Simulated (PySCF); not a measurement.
Zero-point energy (kcal/mol) of eight silicon and germanium compounds: PBE-D3(BJ) beside r2SCAN-D4, computed with PySCF for isolated molecules in the bases named; differences from unrounded values. The eight are the first of their class met in an unordered collection, after screening for sound electronic states; none was chosen by its value. Each level has its own optimised geometry.

```csv
molecule,basis,r2SCAN-D4,PBE-D3(BJ),difference
"C3H9FSi2, SMILES F[C@]1([SiH3])C[C@H]1[SiH3]",def2-SVP,64.26,62.52,-1.75
"C₃H₁₁NSi₂, SMILES [SiH3]N1CC[C@H]1[SiH3]",def2-SVP,80.29,[?],[?]
"C2H9FOSi2, SMILES F[SiH2]OC[SiH2]C",def2-SVP,66.53,64.76,-1.77
"C₄H₈OSi, SMILES C[SiH]1CC(=O)C1",def2-SVP,67.48,[?],[?]
"C₃H₆FNSi, SMILES F/C=C1/CN[SiH2]1",def2-SVP,53.48,52.04,-1.44
"Si(OH)3(SiH3) (H6O3Si2), SMILES O[Si](O)(O)[SiH3]",def2-SVP,41.69,[?],[?]
"Si(Cl)(F)2(SeH) (ClF2HSeSi), SMILES F[Si](F)([SeH])Cl",def2-SVP,10.33,9.99,-0.34
"C₃H₉NSi₂, SMILES CC1=N[C@@H]([SiH3])[SiH2]1",def2-SVP,66.52,64.70,-1.82
```

Q: What belongs in the gaps? (Estimate from the structure and the level; the computed values follow.)

A: 
- C₃H₁₁NSi₂, SMILES [SiH3]N1CC[C@H]1[SiH3], PBE-D3(BJ): 78.23
- C₃H₁₁NSi₂, SMILES [SiH3]N1CC[C@H]1[SiH3], difference: -2.06
- Si(OH)3(SiH3) (H6O3Si2), SMILES O[Si](O)(O)[SiH3], PBE-D3(BJ): 40.73
- Si(OH)3(SiH3) (H6O3Si2), SMILES O[Si](O)(O)[SiH3], difference: -0.96
- C₄H₈OSi, SMILES C[SiH]1CC(=O)C1, PBE-D3(BJ): 65.81
- C₄H₈OSi, SMILES C[SiH]1CC(=O)C1, difference: -1.67

PBE-D3(BJ) lies below r2SCAN-D4 in 8 and above it in 0 of the eight; the mean signed difference is -1.48 and the largest -2.06 kcal/mol.
